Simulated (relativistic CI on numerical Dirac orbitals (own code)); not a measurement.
**Inner-shell lines of Th⁷⁷⁺**

Method of calculation: Dirac-Coulomb-Breit CI, separate exchange-only KLI orbitals for each configuration, QED by a radiative potential, unscaled Slater integrals (own radial code, finite nucleus).

CI space (outside the closed core 1s2 2s2): 2p6 3s2 3p, 2p5 3s2 3p 3d, 2p5 3s2 3p 4s, 2p5 3s2 3p 4d, 2p5 3s 3p2 4s, 2p6 3s 3p2. Levels of other configurations are missing.

The table holds the strongest lines. The upper levels have an inner-shell vacancy. Auger decay, open to those above the ionisation limit, is not computed, and radiative decays to configurations outside the model are missing too. Absolute energies can be off by a few tenths of a per cent, so close lines can change order. LS names give the leading component, which can be well under half, for lower levels too. Brackets number the levels in order of energy.

| E (eV) | Upper | Lower | A (s⁻¹) | gA (s⁻¹) |
| --- | --- | --- | --- | --- |
| 13552.5 | 2p5 3s2 3p 3d 4D_3/2 [13] | 2p6 3s2 3p 2P°_1/2 [1] | 2.98e+14 | 1.19e+15 |
| 13583.1 | 2p5 3s2 3p 3d 4D_5/2 [31] | 2p6 3s2 3p 2P°_3/2 [3] | 1.40e+14 | 8.43e+14 |
| 13585.4 | 2p5 3s2 3p 3d 2D_3/2 [32] | 2p6 3s2 3p 2P°_3/2 [3] | 2.76e+14 | 1.10e+15 |
| 13778.9 | 2p5 3s2 3p 3d 2D_5/2 [40] | 2p6 3s2 3p 2P°_3/2 [3] | 1.47e+14 | 8.82e+14 |
| 13792.5 | 2p5 3s2 3p 3d 2P_3/2 [43] | 2p6 3s2 3p 2P°_3/2 [3] | 2.28e+14 | 9.13e+14 |
| 13808.2 | 2p5 3s2 3p 3d 2P_1/2 [45] | 2p6 3s2 3p 2P°_3/2 [3] | 5.22e+14 | 1.04e+15 |
| 13820.4 | 2p5 3s2 3p 3d 2D_5/2 [47] | 2p6 3s2 3p 2P°_3/2 [3] | 1.77e+15 | 1.06e+16 |
| 13831.8 | 2p5 3s2 3p 3d 2P_1/2 [24] | 2p6 3s2 3p 2P°_1/2 [1] | 6.24e+15 | 1.25e+16 |
| 13836.1 | 2p5 3s2 3p 3d 2D_3/2 [25] | 2p6 3s2 3p 2P°_1/2 [1] | 6.16e+15 | 2.46e+16 |
| 13843.9 | 2p5 3s2 3p 3d 2D_5/2 [49] | 2p6 3s2 3p 2P°_3/2 [3] | 3.80e+15 | 2.28e+16 |
| 13849.1 | 2p5 3s2 3p 3d 2P_3/2 [50] | 2p6 3s2 3p 2P°_3/2 [3] | 5.92e+15 | 2.37e+16 |
| 13853.9 | 2p5 3s2 3p 3d 2S_1/2 [51] | 2p6 3s2 3p 2P°_3/2 [3] | 5.73e+15 | 1.15e+16 |
| 13884.2 | 2p5 3s2 3p 3d 2D_5/2 [52] | 2p6 3s2 3p 2P°_3/2 [3] | 5.36e+14 | 3.22e+15 |
| 17069.2 | 2p5 3s2 3p 3d 2D_3/2 [54] | 2p6 3s2 3p 2P°_1/2 [1] | 3.11e+15 | 1.25e+16 |
| 17070.1 | 2p5 3s2 3p 3d 4D_3/2 [77] | 2p6 3s2 3p 2P°_3/2 [3] | 2.87e+14 | 1.15e+15 |
| 17092.5 | 2p5 3s2 3p 3d 2P_3/2 [86] | 2p6 3s2 3p 2P°_3/2 [3] | 3.72e+15 | 1.49e+16 |
| 17097.7 | 2p5 3s2 3p 3d 2P_1/2 [55] | 2p6 3s2 3p 2P°_1/2 [1] | 4.00e+15 | 8.01e+15 |
| 17099.1 | 2p5 3s2 3p 3d 2D_5/2 [89] | 2p6 3s2 3p 2P°_3/2 [3] | 3.88e+15 | 2.33e+16 |
| 17100.6 | 2p5 3s2 3p 3d 4P_1/2 [90] | 2p6 3s2 3p 2P°_3/2 [3] | 3.98e+15 | 7.97e+15 |
| 17124.9 | 2p5 3s2 3p 3d 2D_3/2 [56] | 2p6 3s2 3p 2P°_1/2 [1] | 8.53e+14 | 3.41e+15 |
| 17352.3 | 2p5 3s 3p2 4s 2F°_7/2 [114] | 2p6 3s 3p2 2D_5/2 [5] | 1.29e+14 | 1.03e+15 |
| 18045.9 | 2p5 3s2 3p 4d 2P_1/2 [87] | 2p6 3s2 3p 2P°_1/2 [1] | 2.25e+15 | 4.51e+15 |
| 18046.3 | 2p5 3s2 3p 4d 2D_3/2 [88] | 2p6 3s2 3p 2P°_1/2 [1] | 2.24e+15 | 8.94e+15 |
| 18050.8 | 2p5 3s2 3p 4d 2D_5/2 [150] | 2p6 3s2 3p 2P°_3/2 [3] | 8.48e+14 | 5.09e+15 |
| 18055.6 | 2p5 3s2 3p 4d 2P_3/2 [153] | 2p6 3s2 3p 2P°_3/2 [3] | 1.26e+15 | 5.03e+15 |
| 18061.9 | 2p5 3s2 3p 4d 2S_1/2 [155] | 2p6 3s2 3p 2P°_3/2 [3] | 2.24e+15 | 4.49e+15 |
| 18065.4 | 2p5 3s2 3p 4d 2P_3/2 [156] | 2p6 3s2 3p 2P°_3/2 [3] | 9.94e+14 | 3.98e+15 |
| 18065.8 | 2p5 3s2 3p 4d 2D_5/2 [157] | 2p6 3s2 3p 2P°_3/2 [3] | 1.01e+15 | 6.09e+15 |
| 18134.2 | 2p5 3s2 3p 4d 2D_5/2 [158] | 2p6 3s2 3p 2P°_3/2 [3] | 3.80e+14 | 2.28e+15 |
| 21427.9 | 2p5 3s2 3p 4d 2D_3/2 [185] | 2p6 3s2 3p 2P°_1/2 [1] | 8.73e+14 | 3.49e+15 |
| 21433.1 | 2p5 3s2 3p 4d 2P_1/2 [186] | 2p6 3s2 3p 2P°_1/2 [1] | 1.50e+15 | 3.01e+15 |
| 21453.0 | 2p5 3s2 3p 4d 2P_3/2 [215] | 2p6 3s2 3p 2P°_3/2 [3] | 1.33e+15 | 5.30e+15 |
| 21455.9 | 2p5 3s2 3p 4d 2D_5/2 [216] | 2p6 3s2 3p 2P°_3/2 [3] | 1.46e+15 | 8.76e+15 |
| 21459.0 | 2p5 3s2 3p 4d 4P_1/2 [217] | 2p6 3s2 3p 2P°_3/2 [3] | 1.42e+15 | 2.83e+15 |
| 21495.0 | 2p5 3s2 3p 4d 2D_3/2 [187] | 2p6 3s2 3p 2P°_1/2 [1] | 6.27e+14 | 2.51e+15 |

Time and hardware: the calculation behind this took 0.64 s on one thread (processor not recorded).
